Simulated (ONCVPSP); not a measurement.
**Transferability test, ONCV potential for Th**

Th, optimised norm-conserving Vanderbilt (ONCV), made with ONCVPSP 4.0.1 (PBE, scalar-relativistic). Core [Xe] 4f14 5d10, reference 6s2 6p6 6d2 7s1.75 7p0.25. Waves: 6s+7s: rc 2.10 bohr, ncon 4, nbas 7, qcut 4.5 1/bohr, 2 projectors; 6p+7p: rc 3.10 bohr, ncon 3, nbas 7, qcut 4.7 1/bohr, 2 projectors; 6d: rc 3.10 bohr, ncon 4, nbas 7, qcut 3.6 1/bohr, 2 projectors, debl 1.8 Ha; f scattering state at 0.18 Ha: rc 2.45 bohr, ncon 3, nbas 8, qcut 4 1/bohr, 2 projectors, debl 2.2 Ha. Local part: polynomial inside 1.45 bohr (lpopt 5, dvloc0 1 Ha). Core correction: Teter function fitted to the true core (icmod 2), fcfact 0.25.

In the f channel the program set the typed energies aside and used -0.152, 2.048 Ha.

Energies are relative to the spin-unpolarised reference configuration 6s2 6p6 6d2 7s1.75 7p0.25; without spin polarisation the order of configurations can differ from experiment.

| valence configuration | charge | ΔE all-electron (eV) | error AE − PS (meV) |
| --- | --- | --- | --- |
| 6s2 6p6 6d2 7s2 7p0 | 0 | -0.796 | +0.1 |
| 6s2 6p6 6d2 7s1 7p0 | +1 | 6.090 | -2.6 |

Task: What are ΔE and the potential's error for 6s2 6p6 6d2 7s0 7p0?

Result: ΔE = 18.273 eV all-electron; the error (AE − PS) is -7.7 meV.

Task: What are ΔE and the potential's error for 5f1 6s2 6p6 6d1 7s2 7p0?

Result: ΔE = -0.615 eV all-electron; the error (AE − PS) is +449 meV.

Levels in the configuration 6s2 6p6 6d2 7s0 7p0:

```tsv
level	all-electron (eV)	pseudo (eV)
6s	-58.797	-58.823
6p	-36.161	-36.168
6d	-14.895	-14.886
```

Note: ghosts flagged at negative energy: s at -42.3 eV (a further GHOST(-) flag falls on a real empty level of the atom); GHOST(+) flagged for p at 30.6 eV, d at 102.4 eV. A true bound ghost makes a file unfit for plane-wave use.

Run time: the ONCVPSP run behind this took 9.7 s (wall time) on one thread (processor not recorded).
